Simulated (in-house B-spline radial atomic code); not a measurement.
A calculation on Db⁺ (with a hole in an inner shell): its settings, and results tabulated from the run. Method: Dirac-Kohn-Sham PBE0, spherical fractional occupations, Fermi nucleus of rms radius 5.95995 fm. Calculated with a radial B-spline atomic code at the basis-set limit.

In the input, a minus or plus after the letter marks the j = l - 1/2 or j = l + 1/2 subshell.

Command:
```bash
python run_scf.py task.json out
```
Settings (nuclear radius in fm, mass in u):
```
Z                105
configuration    1s2 2s2 2p6 3s2 3p6 3d10 4s2 4p6 4d10 4f14 5s2 5p6 5d10 5f14 6s2 6p-1 6p+4 6d3 7s2
hamiltonian      dirac
method           pbe0
spin_polarised   False
nucleus          fermi
rms_radius       5.95995
atomic_mass      268.12567
speed_of_light   137.035999084
```

Output (hartree, bohr):
```
 radial grid: 80 intervals, B-splines of order 8, outer radius 60 bohr

 iter        energy (Eh)    residual
    1      -39708.343045    2.82e+00
    2      -39712.263027    3.29e-01
    3      -39713.148866    9.51e-02
    4      -39713.200716    4.03e-02
    5      -39713.202858    1.20e-02
    6      -39713.203725    5.47e-03
    7      -39713.204627    1.43e-03
    8      -39713.204696    6.47e-05
    9      -39713.204696    6.95e-06
   10      -39713.204696    1.22e-07

 total energy                    -39713.20470
 kinetic                           53098.1247
 electron-nucleus                -106626.6572
 Hartree                           14428.1712
 exact exchange                     -148.7121
 exchange-correlation               -464.1313

 first-order corrections (not in the total)
   Gaunt                            68.9266
   retardation                      -7.1118
   frequency dependence             -1.8861
   self-energy                      62.1939
   Uehling                         -19.5118
   Wichmann-Kroll                    1.1807
   recoil                            0.0422

 orbital      occ     eigenvalue          <r>       <r^2>       <1/r>     <1/r^3>       r_max    small
 1s1/2      2.000     -5928.7830    0.0110621 0.000175858     159.124           -     0.00622  1.75e-01
 2s1/2      2.000     -1170.5224    0.0454694  0.00252781     41.6726           -      0.0391  4.24e-02
 2p1/2      2.000     -1135.9120     0.035935  0.00167476     41.8772           -     0.02655  4.28e-02
 2p3/2      4.000      -857.6021    0.0481013  0.00282545      26.609       57742     0.03735  3.38e-02
 3s1/2      2.000      -308.8091     0.119459   0.0165162     14.8495           -      0.1115  1.48e-02
 3p1/2      2.000      -292.4384     0.111137   0.0145788     14.8085           -      0.1022  1.48e-02
 3p3/2      4.000      -226.0173     0.132817   0.0205583     10.7482     15216.9      0.1232  1.22e-02
 3d3/2      4.000      -200.5071     0.113655   0.0151729     10.6458     2740.07     0.09371  1.21e-02
 3d5/2      6.000      -188.3011     0.119759   0.0167188     9.95906      1927.6     0.09905  1.15e-02
 4s1/2      2.000       -85.4981      0.25696   0.0747505     6.35201           -       0.247  5.65e-03
 4p1/2      2.000       -77.7043     0.253184   0.0731943     6.25507           -      0.2418  5.56e-03
 4p3/2      4.000       -59.2365     0.293413   0.0978544      4.8786     4323.25      0.2808  4.55e-03
 4d3/2      4.000       -47.0421     0.285945   0.0941903      4.7065     751.958      0.2671  4.32e-03
 4d5/2      6.000       -43.8658     0.297167    0.101495     4.46311     511.921      0.2776  4.10e-03
 4f5/2      6.000       -27.8107     0.277948   0.0894596     4.23426     135.606      0.2295  3.75e-03
 4f7/2      8.000       -26.9065     0.283242   0.0927452      4.1432     124.368       0.234  3.65e-03
 5s1/2      2.000       -21.0352     0.517204     0.29935     2.89851           -      0.4981  2.02e-03
 5p1/2      2.000       -17.6843       0.5298    0.315538     2.78863           -      0.5058  1.91e-03
 5p3/2      4.000       -12.7129     0.612195    0.420819     2.25952     1148.89      0.5814  1.52e-03
 5d3/2      4.000        -7.8087     0.660129    0.494581     2.04481     175.003       0.609  1.29e-03
 5d5/2      6.000        -7.0807     0.687433    0.536256     1.94429     116.374      0.6321  1.20e-03
 5f5/2      6.000        -1.5038     0.875989    0.909933     1.49785     19.5156      0.7145  7.56e-04
 5f7/2      8.000        -1.3810     0.900757    0.964256     1.45512     17.3905      0.7296  7.20e-04
 6s1/2      2.000        -3.6502      1.10965      1.3749     1.23402           -       1.024  5.28e-04
 6p1/2      1.000        -2.4791      1.21345      1.6539     1.11448           -       1.095  4.39e-04
 6p3/2      4.000        -1.6791      1.46293     2.40728    0.887327     185.089       1.298  3.01e-04
 6d3/2      1.200        -0.4467      2.13655     5.32799    0.601472     13.7485       1.691  1.36e-04
 6d5/2      1.800        -0.4014      2.27272     6.03506    0.563006     8.57475       1.791  1.19e-04
 7s1/2      2.000        -0.5447      2.84377     9.06473    0.445822           -       2.503  7.81e-05
```

Time taken, with all properties: 3.6 s on 1 thread of Arm Neoverse N1, on a shared host.

For the Dirac Hamiltonian the kinetic term is c α·p + (β - 1)c².

Caution: exact exchange at fractional occupations of open shells leaves self-interaction of up to several eV.
